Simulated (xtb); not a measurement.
xtb input (GFN2-xTB):

```bash
xtb mol.xyz --gfn 2 --sp --chrg -1 --uhf 0
```
mol.xyz:
```
3

B      0.66708160    -0.59224179     0.53641715
Cl     0.97092648     0.35578601    -1.11165880
Cl    -1.16712696    -0.18159724     0.95388905
```

Output:

```
           -------------------------------------------------
          |                Calculation Setup                |
           -------------------------------------------------

           -------------------------------------------------
          |                 G F N 2 - x T B                 |
           -------------------------------------------------

        Reference                      10.1021/acs.jctc.8b01176
      * Hamiltonian:
        H0-scaling (s, p, d)           1.850000    2.230000    2.230000
        zeta-weighting                 0.500000
      * Dispersion:
        s8                             2.700000
        a1                             0.520000
        a2                             5.000000
        s9                             5.000000
      * Repulsion:
        kExp                           1.500000    1.000000
        rExp                           1.000000
      * Coulomb:
        alpha                          2.000000
        third order                    shell-resolved
        anisotropic                    true
        a3                             3.000000
        a5                             4.000000
        cn-shift                       1.200000
        cn-exp                         4.000000
        max-rad                        5.000000

          ...................................................
          :                      SETUP                      :
          :.................................................:
          :  # basis functions                  24          :
          :  # atomic orbitals                  22          :
          :  # shells                            8          :
          :  # electrons                        18          :
          :  max. iterations                   250          :
          :  Hamiltonian                  GFN2-xTB          :
          :  restarted?                      false          :
          :  GBSA solvation                  false          :
          :  PC potential                    false          :
          :  electronic temp.          300.0000000     K    :
          :  accuracy                    1.0000000          :
          :  -> integral cutoff          0.2500000E+02      :
          :  -> integral neglect         0.1000000E-07      :
          :  -> SCF convergence          0.1000000E-05 Eh   :
          :  -> wf. convergence          0.1000000E-03 e    :
          :  Broyden damping             0.4000000          :
          :  net charge                         -1          :
          :  unpaired electrons                  0          :
          ...................................................

 iter      E             dE          RMSdq      gap      omega  full diag
   1    -10.4245274 -0.104245E+02  0.120E+01    2.05       0.0  T
   2    -10.5205947 -0.960674E-01  0.765E+00    1.69       1.0  T
   3    -10.5206588 -0.640433E-04  0.373E+00    1.88       1.0  T
   4    -10.5207950 -0.136230E-03  0.447E-01    2.18       1.0  T
   5    -10.5209767 -0.181669E-03  0.156E-01    2.16       1.0  T
   6    -10.5209556  0.211148E-04  0.186E-01    2.14       1.0  T
   7    -10.5209708 -0.152690E-04  0.147E-01    2.14       1.0  T
   8    -10.5209916 -0.207868E-04  0.223E-03    2.15      25.9  T
   9    -10.5209916  0.475592E-08  0.245E-03    2.15      23.6  T
  10    -10.5209916 -0.446880E-08  0.109E-03    2.15      53.1  T
  11    -10.5209916 -0.107037E-08  0.264E-04    2.15     218.3  T
  12    -10.5209916 -0.750919E-10  0.116E-05    2.15    4959.4  T

   *** convergence criteria satisfied after 12 iterations ***

         #    Occupation            Energy/Eh            Energy/eV
      -------------------------------------------------------------
         1        2.0000           -0.8483449             -23.0846
       ...           ...                  ...                  ...
         3        2.0000           -0.2696409              -7.3373
         4        2.0000           -0.2498201              -6.7980
         5        2.0000           -0.2342642              -6.3747
         6        2.0000           -0.2324487              -6.3253
         7        2.0000           -0.2225615              -6.0562
         8        2.0000           -0.2108768              -5.7382
         9        2.0000           -0.1011247              -2.7517 (HOMO)
        10                         -0.0219459              -0.5972 (LUMO)
        11                          0.1417364               3.8568
        12                          0.1596495               4.3443
        13                          0.2497476               6.7960
        14                          0.2505277               6.8172
       ...                                ...                  ...
        22                          0.3763468              10.2409
      -------------------------------------------------------------
                  HL-Gap            0.0791788 Eh            2.1546 eV
             Fermi-level           -0.0615353 Eh           -1.6745 eV

 SCC (total)                   0 d,  0 h,  0 min,  0.007 sec
 SCC setup                      ...        0 min,  0.000 sec (  2.748%)
 Dispersion                     ...        0 min,  0.000 sec (  0.745%)
 classical contributions        ...        0 min,  0.000 sec (  1.026%)
 integral evaluation            ...        0 min,  0.001 sec ( 16.088%)
 iterations                     ...        0 min,  0.004 sec ( 56.796%)
 molecular gradient             ...        0 min,  0.001 sec ( 19.342%)
 printout                       ...        0 min,  0.000 sec (  2.918%)

         :::::::::::::::::::::::::::::::::::::::::::::::::::::
         ::                     SUMMARY                     ::
         :::::::::::::::::::::::::::::::::::::::::::::::::::::
         :: total energy             -10.518482628769 Eh    ::
         :: gradient norm              0.029591398234 Eh/a0 ::
         :: HOMO-LUMO gap              2.154564098836 eV    ::
         ::.................................................::
         :: SCC energy               -10.520991614883 Eh    ::
         :: -> isotropic ES            0.137249838669 Eh    ::
         :: -> anisotropic ES         -0.009502493906 Eh    ::
         :: -> anisotropic XC         -0.010300432426 Eh    ::
         :: -> dispersion             -0.001903890568 Eh    ::
         :: repulsion energy           0.002508986113 Eh    ::
         :: add. restraining           0.000000000000 Eh    ::
         :: total charge              -1.000000000000 e     ::
         :::::::::::::::::::::::::::::::::::::::::::::::::::::

           -------------------------------------------------
          |                Property Printout                |
           -------------------------------------------------

    * Orbital Energies and Occupations

         #    Occupation            Energy/Eh            Energy/eV
      -------------------------------------------------------------
         1        2.0000           -0.8483449             -23.0846
         2        2.0000           -0.8465599             -23.0361
         3        2.0000           -0.2696409              -7.3373
         4        2.0000           -0.2498201              -6.7980
         5        2.0000           -0.2342642              -6.3747
         6        2.0000           -0.2324487              -6.3253
         7        2.0000           -0.2225615              -6.0562
         8        2.0000           -0.2108768              -5.7382
         9        2.0000           -0.1011247              -2.7517 (HOMO)
        10                         -0.0219459              -0.5972 (LUMO)
        11                          0.1417364               3.8568
        12                          0.1596495               4.3443
Note: The following floating-point exceptions are signalling: IEEE_UNDERFLOW_FLAG IEEE_DENORMAL
normal termination of xtb
        13                          0.2497476               6.7960
        14                          0.2505277               6.8172
        15                          0.2506039               6.8193
        16                          0.2507935               6.8244
        17                          0.2523000               6.8654
        18                          0.2540037               6.9118
        19                          0.2550040               6.9390
        20                          0.2612032               7.1077
       ...                                ...                  ...
        22                          0.3763468              10.2409
      -------------------------------------------------------------
                  HL-Gap            0.0791788 Eh            2.1546 eV
             Fermi-level           -0.0615353 Eh           -1.6745 eV

     #   Z          covCN         q      C6AA      α(0)
     1   5 B        1.603     0.152    40.979    13.491
     2  17 Cl       0.863    -0.576   118.505    16.654
     3  17 Cl       0.863    -0.576   118.505    16.654

 Mol. C6AA /au·bohr⁶  :        785.893729
 Mol. C8AA /au·bohr⁸  :      32456.176619
 Mol. α(0) /au        :         46.797906

Wiberg/Mayer (AO) data.
largest (>0.10) Wiberg bond orders for each atom

 ---------------------------------------------------------------------------
     #   Z sym  total        # sym  WBO       # sym  WBO       # sym  WBO
 ---------------------------------------------------------------------------
     1   5 B    1.445 --     2 Cl   0.722     3 Cl   0.722
     2  17 Cl   0.736 --     1 B    0.722
     3  17 Cl   0.736 --     1 B    0.722
 ---------------------------------------------------------------------------

Topologies differ in total number of bonds
Writing topology from bond orders to xtbtopo.mol

molecular dipole:
                 x           y           z       tot (Debye)
 q only:        0.405      -0.360       0.326
   full:       -0.520       0.462      -0.418       2.063
molecular quadrupole (traceless):
                xx          xy          yy          xz          yz          zz
 q only:       -2.302      -2.041       4.240       7.056       1.496      -1.939
  q+dip:       -3.173       0.551       4.813       5.320       3.948      -1.640
   full:       -3.458       1.219       5.055       4.987       4.650      -1.597

           -------------------------------------------------
          | TOTAL ENERGY              -10.518482628769 Eh   |
          | GRADIENT NORM               0.029591398234 Eh/α |
          | HOMO-LUMO GAP               2.154564098836 eV   |
           -------------------------------------------------

------------------------------------------------------------------------
------------------------------------------------------------------------
 total:
 SCF:
```
